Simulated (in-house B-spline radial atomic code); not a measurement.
**Ionising Bh CIV (Bh103+) with different functionals**

Computed with a B-spline radial code for spherical atoms: scalar-relativistic (spin-free X2C) Hamiltonian, Fermi nucleus of rms radius 5.97332 fm, spin-polarised at highest spin, spherical fractional occupations for the functionals. The ionisation energy is the difference of two self-consistent energies, [He] 2s2 → [He] 2s1, without Breit or QED terms; ε is the level of the shell that loses the electron (its least bound occupied spin orbital). There is no spin-orbit coupling in this Hamiltonian.

```json
{"method": "HF fractional", "rung": "Hartree-Fock", "ΔSCF (eV)": "47909.1", "-ε(2s) (eV)": "47909.8"}
{"method": "PBEsol", "rung": "GGA", "ΔSCF (eV)": "47910.7", "-ε(2s) (eV)": "47678.5"}
{"method": "OLYP", "rung": "GGA", "ΔSCF (eV)": "47923.1", "-ε(2s) (eV)": "47697.6"}
{"method": "BP86", "rung": "GGA", "ΔSCF (eV)": "47934.4", "-ε(2s) (eV)": "47701.1"}
{"method": "B97-1", "rung": "global hybrid", "ΔSCF (eV)": "47924.9", "-ε(2s) (eV)": "47740.5"}
{"method": "PBE0", "rung": "global hybrid", "ΔSCF (eV)": "47926.9", "-ε(2s) (eV)": "47749.7"}
{"method": "BHandHLYP", "rung": "global hybrid", "ΔSCF (eV)": "47921.1", "-ε(2s) (eV)": "47805.5"}
```

(1) Among the functionals, which spreads more, the ΔSCF values or the orbital energies?

(2) How do they compare with the NIST value?

Results:

(1) The orbital energies: ΔSCF values span about 23.7 eV and the orbital energies 127.0 eV; here energy differences depend much less on the functional than eigenvalues do.

(2) NIST lists 47800 eV ± 500 (tabulated theory, ground level to ground level). Errors run from +109.1 to +134.4 eV; all lie within about twice that uncertainty, so the table can't rank the methods.

Time and hardware: 7 timed runs behind this needed 0.05 to 0.13 s of wall time each (median 0.06 s), on one thread (processor not recorded).
